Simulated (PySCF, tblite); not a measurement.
Isomers of C5H8O2SSi, one GFN2-xTB conformer each. Single-point energies are computed at PBE0/pcSseg-1 (PySCF, gas phase, no added dispersion term), electronic only.

```
                  SMILES  GFN2-xTB relative energy (kcal/mol)
    O=C/C=C/[Si@H]1OCCS1                                  0.0
   C=C(C=O)[SiH2]OC(C)=S                                 13.3
    O=CO/C=C1/C[SiH2]CS1                                 27.5
C[S@](=O)c1coc([SiH3])c1                                 32.9
```

Conformers: `[O:1]=[CH:2]/[CH:3]=[CH:4]/[Si@H:5]1[O:6][CH2:7][CH2:8][S:9]1` with O1–C2–C3–C4 -178°, C3–C4–Si5–O6 -4°, C4–Si5–O6–C7 133°, Si5–O6–C7–C8 -38°, O6–C7–C8–S9 44°, C7–C8–S9–Si5 -29°; `[CH2:1]=[C:2]([CH:3]=[O:4])[SiH2:5][O:6][C:7]([CH3:8])=[S:9]` with C1–C2–C3–O4 180°, C1–C2–Si5–O6 14°, C2–Si5–O6–C7 -75°, Si5–O6–C7–C8 -178°; `[O:1]=[CH:2][O:3]/[CH:4]=[C:5]1/[CH2:6][SiH2:7][CH2:8][S:9]1` with O1–C2–O3–C4 0°, C2–O3–C4–C5 -177°, C4–C5–C6–Si7 151°, C5–C6–Si7–C8 36°, C6–Si7–C8–S9 -32°, Si7–C8–S9–C5 19°; `[CH3:1][S@:2](=[O:3])[c:4]1[cH:5][o:6][c:7]([SiH3:8])[cH:9]1` with C1–S2–C4–C5 104°.

Problem. What does PBE0/pcSseg-1 give for the same structures?

Solution. 
```
                  SMILES  PBE0/pcSseg-1 E (Eh)  PBE0/pcSseg-1 (kcal/mol)  GFN2-xTB (kcal/mol)  point group
    O=C/C=C/[Si@H]1OCCS1           -1032.79272                       0.0                  0.0           C1
   C=C(C=O)[SiH2]OC(C)=S           -1032.75733                      22.2                 13.3           C1
    O=CO/C=C1/C[SiH2]CS1           -1032.74946                      27.1                 27.5           C1
C[S@](=O)c1coc([SiH3])c1           -1032.67149                      76.1                 32.9           C1
```

Both levels put the same isomer lowest; measured from each level's own lowest isomer, the values differ by up to 43.2 kcal/mol (C[S@](=O)c1coc([SiH3])c1: 32.9 against 76.1). As drawn, the lowest has a C=O bond, an Si–O bond and a C=C bond outside aromatic rings, which the highest lacks; the highest has an aromatic ring and an S=O bond, which the lowest lacks.

Problem. Which frontier levels, dipoles and rotational constants go with these structures?

Solution. 
| SMILES | HOMO (eV, PBE0/pcSseg-1) | LUMO (eV) | dipole (D) | A, B, C (MHz) |
| --- | --- | --- | --- | --- |
| O=C/C=C/[Si@H]1OCCS1 | -7.11 | -2.31 | 2.81 | 2406, 564.1, 534.6 |
| C=C(C=O)[SiH2]OC(C)=S | -6.72 | -2.19 | 3.22 | 2399, 648.5, 602.9 |
| O=CO/C=C1/C[SiH2]CS1 | -6.04 | -0.48 | 3.45 | 3043, 586.5, 505.8 |
| C[S@](=O)c1coc([SiH3])c1 | -6.76 | -0.59 | 3.62 | 3440, 559.1, 516.9 |

Problem. What happens when harmonic zero-point energies from GFN2-xTB frequencies are added?

Solution. 
| SMILES | ZPE (kcal/mol) | electronic (kcal/mol) | with ZPE (kcal/mol) |
| --- | --- | --- | --- |
| O=C/C=C/[Si@H]1OCCS1 | 75.4 | 0.0 | 0.0 |
| C=C(C=O)[SiH2]OC(C)=S | 71.9 | 22.2 | 18.7 |
| O=CO/C=C1/C[SiH2]CS1 | 73.0 | 27.1 | 24.7 |
| C[S@](=O)c1coc([SiH3])c1 | 71.2 | 76.1 | 71.8 |

The zero-point energies span 4.2 kcal/mol. The order is unchanged.

Wall time of the runs with 17 atoms in the input: PBE0/pcSseg-1 NMR shielding in PySCF (4 runs), 49 s to 2 min each. They ran on one thread of various AMD EPYC, Arm Neoverse and Intel Xeon processors. Each time covers all that its run computed. The hosts were shared, so the times are rough.
